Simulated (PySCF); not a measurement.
[ThON]− at several levels of theory

Computed with PySCF 2.14.0 (density fitting, no spin-orbit coupling) at the geometry relaxed with PBE:

```xyz
3
[ThON]− (singlet)
Th   -0.5324    0.0150   -0.0206
O     0.4506   -0.0127    1.6925
N     0.5086   -0.0143   -1.6211
```

```json
{"level": "PBE", "basis": "Th Stuttgart RSC 1997 with ECP60, O def2-SVP, N def2-SVP", "state": "singlet", "HOMO (eV)": "1.37", "gap (eV)": "0.11", "charge on Th1 (e)": "-0.20", "population of f-type functions on Th1 (core shells left out)": "1.13", "dipole about the centre of mass (D)": "7.12", "largest force component (eV/Å)": "0.01"}
```

Charges are Mulliken's, which hang on the basis. The relaxation used the grid (50, 194), these runs (75, 302) or, all-electron (x2c bases, spin-free X2C Hamiltonian), (99, 590).

**Question.** Order these levels, in the first row's basis, by the HOMO–LUMO gap they give here, smallest first.
A. TPSS
B. revPBE
C. TPSSh
D. CAM-B3LYP

**Answer.** B (0.11 eV), A (0.15 eV), C (0.69 eV), D (3.16 eV).

**Question.** And their other results?

**Answer.** 
| level | state | HOMO (eV) | gap (eV) | charge on Th1 (e) | population of f-type functions on Th1 (core shells left out) | dipole about the centre of mass (D) | largest force component (eV/Å) |
| --- | --- | --- | --- | --- | --- | --- | --- |
| revPBE | singlet | 1.43 | 0.11 | -0.16 | 1.13 | 7.13 | 0.16 |
| CAM-B3LYP | singlet | -0.69 | 3.16 | -0.10 | 1.10 | 8.85 | 0.83 |
| TPSS | singlet | 1.53 | 0.15 | -0.11 | 1.11 | 7.37 | 0.17 |
| TPSSh | singlet | 1.20 | 0.69 | -0.05 | 1.09 | 7.76 | 0.17 |

In the first row's basis the gap widens with exact exchange: 0.1 to 0.2 eV for revPBE, PBE, TPSS (none); 0.7 eV for TPSSh (a fixed share); 3.2 eV for CAM-B3LYP (rising or full at long range).

The gap of the closed shell is small, and it wasn't tested for a lower spin-broken solution at this geometry.

Small gap, closed shell not tested for a spin-broken solution: revPBE, TPSS, TPSSh.

The highest filled level of some runs lies above zero, as often for anions with such functionals and bases.

Run times: 5 timed runs behind this (inputs of 3 atoms) took 5.9 to 48 s of wall time each (median 6.9 s), on 2 threads of Arm Neoverse V2. The hosts were shared with other jobs.
